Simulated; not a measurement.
**Ligand exchange: C3H7FMg + CH8OSi2 → C3H8MgO + CH7FSi2**

Species: C3H7FMg `C[CH](C)[Mg][F]`, singlet; CH8OSi2 `C[SiH2][SiH2]O`, singlet; C3H8MgO `C[CH](C)[Mg][OH]`, singlet; CH7FSi2 `C[SiH2][SiH2]F`, singlet. The partners trade F for OH: Mg–F and Si–OH bonds give way to Mg–OH and Si–F.

Shapes, held fixed at every level: PBE0-D4/def2-TZVP. Flexible molecules stand in one conformer, not always the lowest. Programs: an electronic-structure code. Electronic energies: no zero-point or thermal term.

```csv
level,kind,ΔE (kJ/mol),less CCSD(T)/def2-TZVPP,core time (sum over the molecules)
HF/def2-TZVPP,Hartree–Fock,+12.7,-4.6,–
PBE-D4/def2-TZVPP,GGA,+24.0,+6.7,38 s
wB97M-V/def2-TZVPP,range-separated hybrid,+18.1,+0.8,2.8 min
wB97X-V/def2-TZVPP,range-separated hybrid,+18.5,+1.2,2 min
B2PLYP/def2-TZVPP,double hybrid,+17.6,+0.3,80 s
MP2/def2-TZVPP,perturbation theory,+17.4,+0.1,–
CCSD(T)/def2-TZVPP,coupled cluster or CI,+17.3,0.0,47 min
```

The highest level, CCSD(T)/def2-TZVPP, gives ΔE = +17.3 kJ/mol; the levels span +12.7 to +24.0. The column of differences is taken from that level and isn't an error. No measured value is set beside it here. Outer-core shells of Mg are correlated in most correlated rows, in sets that cover them unevenly. Core time is wall time times threads, on shared x86 and Arm servers, and rough.

Run times: 23 timed runs behind this (inputs of 11 to 13 atoms) took 2.1 s to 4.7 min of wall time each (median 8.1 s), on 4 threads of various AMD EPYC and Arm Neoverse processors (where recorded). Some hosts were shared, so the times are rough. The program was a development build.
